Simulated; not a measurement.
A set of 12 reactions (substitution), with CCSD(T)/CBS values in kJ/mol:

| reaction | ΔE |
| --- | --- |
| `C=C(C)OC` + `OB(F)F` → `COB(F)F` + `C=COC` | 75.2 |
| `C=C[SiH2]N` + `NCF` → `C=CNCF` + `N[SiH3]` | 46.4 |
| `BB(CF)[SiH2]O` + `OC(F)F` → `FCOC(F)F` + `BB[SiH2]O` | 41.1 |
| `[CH3][SnH2][CH]=O` + `[OH][GeH2][SeH]` → `C[Se][GeH2][OH]` + `O=[CH][SnH3]` | 38.9 |
| `OC#[C][GeH3]` + `C=CS` → `C=CSC#CO` + GeH₄ | 55.8 |
| `CC=S` + `O[SiH](F)[SiH3]` → `F[SiH]([SiH3])OC=S` + CH₄ | 14.5 |
| `C#CSCO` + `O=CO` → `O=COCO` + `C#CS` | 11.2 |
| `CCC(C)(CC)CC` + `N[SiH2][SiH3]` → `CN[SiH2][SiH3]` + `CCC(C)(C)CC` | 37.5 |
| `C=NCC` + `BC(=C)S` → `BC(=C)SC` + `C=NC` | 14.4 |
| `C=C=CN=C` + `BN` → `BNC=C=C` + `C=N` | 12.6 |
| `O=C(S)N[SiH3]` + `[NH2][GeH3]` → `O=C(S)[NH][GeH3]` + `N[SiH3]` | -18.3 |
| `BOCO[SiH3]` + `C=N` → `C=NCO[SiH3]` + `BO` | -24.5 |

Calculated with an electronic-structure code (gas phase, PBE0-D4/def2-TZVP geometries, no zero-point term in ΔE). CCSD(T)/CBS is the MP2 limit (def2-TZVPP, def2-QZVPP) plus CCSD(T) − MP2 in def2-TZVPP, frozen cores. This one scheme is used for every species. DFT in def2-TZVPP. B3LYP here is the variant with VWN-RPA as its local correlation; programs differ in this. def2 core potentials past Kr. For Ge, Se, Sn outer-core shells are correlated without core-valence functions, which leaves a few kJ/mol of doubt a bond. Scalar relativity is left out up to krypton. Each species was taken in one conformer, which may not be the lowest. Close contacts that the SMILES don't draw, and that count in the energies: H···B 1.34 Å in `BB[SiH2]O`.

Question: Give the mean, mean absolute and largest difference (level minus CCSD(T)/CBS, kJ/mol) for: r2SCAN-D4, PBE0-D4, ωB97X-V, ωB97M-V, B2PLYP, PBE, r2SCAN, B3LYP, SCS-MP2/def2-TZVPP, CCSD/def2-TZVPP, CCSD(T)/def2-TZVPP, HF/def2-QZVPP, MP2/CBS(def2), CCSD/CBS(def2). (Estimate.)

Answer: Computed: 
| level | mean | mean absolute | largest |
| --- | --- | --- | --- |
| r2SCAN-D4 | -4.6 | 5.7 | -15.4 |
| PBE0-D4 | -3.9 | 4.9 | -14.5 |
| ωB97X-V | -2.5 | 4.6 | 11.0 |
| ωB97M-V | -2.1 | 2.4 | -6.0 |
| B2PLYP | -1.9 | 4.3 | 11.4 |
| PBE | -5.9 | 7.8 | -19.8 |
| r2SCAN | -4.6 | 5.6 | -14.0 |
| B3LYP | -2.6 | 6.9 | 20.9 |
| SCS-MP2/def2-TZVPP | -0.4 | 2.2 | 4.7 |
| CCSD/def2-TZVPP | 0.7 | 3.7 | 13.1 |
| CCSD(T)/def2-TZVPP | -0.8 | 2.0 | -4.9 |
| HF/def2-QZVPP | 3.7 | 11.7 | 65.5 |
| MP2/CBS(def2) | 0.2 | 3.7 | -9.9 |
| CCSD/CBS(def2) | 1.5 | 2.4 | 12.5 |

The largest T1 diagnostic in the set is 0.016, for `O=CO` (customary mark 0.02).

CCSD(T)/CBS is a level of theory with its own doubt, and the functionals carry their triple-zeta basis error, so these figures describe this set and don't rank the functionals.

Wall-clock times of runs on species here (5 to 26 atoms): PBE0-D4/def2-TZVPP single point (46 runs), 0.25 to 7.5 s each on 2 to 6 threads, plus one NVIDIA H100 GPU for 2 of the runs; B97M-V/def2-TZVPP single point (38 runs), 1 to 21 s each on 2 to 6 threads, plus one NVIDIA H100 GPU for 2 of the runs; PBE0-D4/def2-TZVP relaxation (46 runs), 0.85 s to 7.6 min each on 2 to 6 threads, plus one NVIDIA H100 GPU for 2 of the runs; CCSD(T)/def2-TZVPP single point (46 runs), 0.55 s to 17 min each on 2 to 6 threads, plus one NVIDIA H100 GPU for 3 of the runs. They ran on various AMD EPYC, Arm Neoverse and Intel Xeon processors (where recorded). Some hosts and some GPUs were shared with other jobs. The program was a development build.
